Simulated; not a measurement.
Program: an electronic-structure code.

Input file:

```yaml
crystal:
  periodic: [false, false, false]
  atoms:
    - { symbol: Al, position_ang: [-0.102188, 0.21502, 0.347337] }
    - { symbol: O, position_ang: [-0.502647, -0.381432, 1.898442] }
    - { symbol: H, position_ang: [-0.729226, -1.276612, 2.089286] }
    - { symbol: F, position_ang: [1.379135, -0.151633, -0.286981] }
    - { symbol: F, position_ang: [-1.297323, 0.342241, -0.787061] }
    - { symbol: "N", position_ang: [0.156261, 2.145715, 0.888602] }
    - { symbol: H, position_ang: [1.079238, 2.47579, 0.662706] }
    - { symbol: H, position_ang: [-0.513897, 2.748561, 0.442216] }
    - { symbol: H, position_ang: [0.028047, 2.207852, 1.884754] }
basis:
  gaussian: { orbitals: "6-31G*" }
hamiltonian:
  xc: hf
neb:
  order_check: false
  images: 7
  f_tol: 0.03
  max_iterations: 8
  final_atoms:
    - { symbol: Al, position_ang: [0.10268768, 0.56867016, 0.12895289] }
    - { symbol: O, position_ang: [-0.23921125, -0.10260464, 1.96366758] }
    - { symbol: H, position_ang: [-1.03170019, -0.62706557, 2.03611948] }
    - { symbol: F, position_ang: [1.4558809, -0.25214612, -0.32028005] }
    - { symbol: F, position_ang: [-1.33297245, 0.00821025, -0.47447118] }
    - { symbol: "N", position_ang: [0.23703589, 2.31614711, 0.51166647] }
    - { symbol: H, position_ang: [1.11303717, 2.79593775, 0.467749] }
    - { symbol: H, position_ang: [-0.49358231, 2.96144404, 0.28956284] }
  initial_path: idpp
```

Launched with:

```bash
$ dft run input.yaml --threads 1 --pin off --max-ram 2048MiB --backend cpu --events-out ev --progress --plain --runs-dir out
```

Q: Does this input run?

A: The input was rejected before any iteration.

```
Error: invalid value for `neb.final_atoms`: lists 8 atoms but crystal.atoms has 9 — the final endpoint must contain the same atoms in the same order
```

The run behind this (9 atoms in its input) lasted 0.03 s of wall time on one thread of Arm Neoverse V1. The host was shared with other jobs. The program was a development build.
